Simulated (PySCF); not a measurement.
Does the answer move with the share of exact exchange?

Species: C2H4N2O2Si.
SMILES with atom numbers: `[OH:1][SiH2:2][c:3]1[n:4][cH:5][o:6][n:7]1` (hydrogens: H8 on O1; H9, H10 on Si2; H11 on C5)

Cartesian coordinates in Å at the PBE0-D3(BJ)/def2-SVP level; atoms count from 1:
```xyz
11
C2H4N2O2Si angstrom
O     -1.8938   -0.7185    1.2757
Si    -1.2820    0.2458    0.0731
C      0.5795   -0.0847    0.0749
N      1.5509    0.4561   -0.7378
C      2.6203   -0.1149   -0.2930
O      2.4028   -0.9540    0.7131
N      1.0546   -0.9311    0.9521
H     -1.2192   -1.2321    1.7379
H     -1.5155    1.6904    0.3445
H     -1.8393   -0.1121   -1.2594
H      3.6499    0.0026   -0.6307
```

PySCF, pcSseg-1 basis, density fitting, gas phase, PBE0-D3(BJ)/def2-SVP geometry. One functional is left out:

| functional | exact exchange (%) | HOMO energy (eV) | LUMO energy (eV) | dipole moment (D) |
| --- | --- | --- | --- | --- |
| B97-D | 0 | -7.36 | -2.15 | 2.079 |
| OPBE | 0 | -7.29 | -2.10 | 2.056 |
| PBE | 0 | -7.30 | -2.22 | 2.090 |
| mPW1PW91 | 25 | -8.89 | -1.27 | 2.194 |
| BHandHLYP | 50 | -10.04 | -0.12 | 2.274 |

Q: Predict the row of B97-2 (21 % exact exchange) by straight lines through the other rows, and check it.

A: 
```
         property   line  computed  computed − line  mPW1PW91 (25 %), for comparison
 HOMO energy (eV)  -8.51     -8.59            -0.08                            -8.89
 LUMO energy (eV)  -1.33     -1.31            +0.02                            -1.27
dipole moment (D)  2.163     2.171           +0.008                            2.194
```

Wall time of the runs with 11 atoms in the input: BHandHLYP/pcSseg-1 NMR shielding, 18 s; B97-2/pcSseg-1 NMR shielding, 19 s; mPW1PW91/pcSseg-1 NMR shielding, 19 s; PBE/pcSseg-1 NMR shielding, 35 s; OPBE/pcSseg-1 NMR shielding, 35 s; B97-D/pcSseg-1 NMR shielding, 37 s. They ran on one thread of Intel Xeon Platinum 8175M. The times give a sense of scale, and aren't a controlled comparison. The hosts were shared with other jobs, which can slow a run.
